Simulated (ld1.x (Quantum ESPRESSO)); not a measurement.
Values are calculated unless marked as measured or tabulated.
## Pseudopotentials across the periodic table

Generated with ld1.x 7.5 (TM, RRKJ, ultrasoft, PAW), atompaw 4.2 or ONCVPSP 4.0.1. The cutoff is in Ry: for ld1.x and atompaw files where the sum of valence levels is converged to 10 mRy in a Bessel basis, for ONCV files where the hardest occupied wave has 1 mHa per electron of residual kinetic energy. The error is the largest all-electron minus pseudo excitation energy over each file’s own four to seven test configurations (ionisations up to +4, promotions, holes and added fractions of an electron), all of which were solved. The labels leave out finer settings (local radius, basis sizes, second energies), which also bear on the numbers. Spin-polarised tests are not counted. The rows are a selection from randomly drawn settings: files with unsolved tests, undetermined cutoffs or missed reference levels are left out.

A true bound ghost makes a file unfit for plane-wave use even where its test errors are small: the radial tests pick states by their node count and pass the ghost by.

```csv
element,potential,cutoff (Ry),largest error (meV),bound ghosts
N,"PAW, PBE, non-relativistic, rc 1.00/1.95/2.00 (spd), local smoothed, core correction yes, reference 2s2 2p2",21,-16,none
Sc,"RRKJ, PBE, scalar-relativistic, rc 2.65/2.55/1.30 (spd), local s, core correction yes, reference 3d1 4s0 4p0",80,-609,p
Co,"TM, BLYP, non-relativistic, rc 2.10/2.15/1.70 (spd), local smoothed, core correction no, reference 3d7 4s2 4p0",100,-145,none
Sm,"TM, revPBE, scalar-relativistic, rc 4.05/1.45/3.65/1.30 (spdf), local s, core correction no, reference 4f6 5p6 5d0 6s2 6p0",230,-870,none
Ir,"TM, LDA (PZ), scalar-relativistic, rc 2.30/1.60/2.00 (spd), local s, core correction no, reference 5p6 5d7 6s2 6p0",50,-757,none
Bi,"TM, LDA (PZ), fully relativistic, rc 1.65/2.40/1.30 (spd), local s, core correction no, reference 5d10 6s2 6p1.5",90,-232,none
```

(1) Fill in the row for Ac: TM, revPBE, scalar-relativistic, rc 3.95/3.95/3.64/3.75 (spdf), local s, core correction yes, reference 6d1 7s1.75 7p0.25.

(2) Fill in the row for He: TM, PBE, scalar-relativistic, rc 0.55/0.60 (sp), local s, core correction no, reference 1s1.5.

Results:

(1) cutoff 8 Ry, largest error -74 meV, bound ghosts: none.

(2) cutoff 140 Ry, largest error +1.0 meV, bound ghosts: none.

Time and hardware: 8 timed runs behind this needed 0.35 to 2.5 s of wall time each (median 2.1 s), on one thread (processor not recorded).
